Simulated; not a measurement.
Reaction (substitution at a C–Ge bond): `C[CH2][Ge][OH]` + `B[SiH2]O` → `B[SiH2]OCC` + `[OH][GeH]`

Gas-phase electronic energies from the program, PBE0-D4/def2-TZVP geometries. CCSD(T)/CBS is the MP2 limit (def2-TZVPP, def2-QZVPP) plus CCSD(T) − MP2 in def2-TZVPP, frozen cores. DFT in def2-TZVPP. For Ge outer-core shells are correlated without core-valence functions, which leaves a few kJ/mol of doubt a bond. Scalar relativity is left out up to krypton. One conformer a species, not always the lowest.

| species | CAM-B3LYP-D4 energy (Eh) |
| --- | --- |
| `C[CH2][Ge][OH]` | -2232.18132 |
| `B[SiH2]O` | -392.58765 |
| `B[SiH2]OCC` | -471.18762 |
| `[OH][GeH]` | -2153.55797 |

(1) Work out ΔE.

Largest T1 diagnostic among the species: 0.016.

Answers

(1) ΔE = (-471.18762) + (-2153.55797) − (-2232.18132) − (-392.58765) = 0.02338 Eh = +61.4 kJ/mol. CCSD(T)/CBS gives +75.4 kJ/mol.

Leaving LDA and LC-ωPBE aside and taking each functional with its dispersion term where it has one, the values, not all of them listed here, spread over 12.6 kJ/mol, from B97M-V to PBE-QIDH. At CCSD(T), def2-SVP lies −29.2 kJ/mol from the extrapolated value and def2-TZVPP −5.4 kJ/mol.

Wall times of runs on species here (4 to 14 atoms): PBE0-D4/def2-TZVPP single point (4 runs), 1.1 to 3.7 s each; PBE0-D4/def2-TZVP vibrational analysis (4 runs), 14 s to 3.8 min each. They ran on 2 to 4 threads of various AMD EPYC, Arm Neoverse and Intel Xeon processors (where recorded). Some hosts were shared with other jobs. The program was a development build.
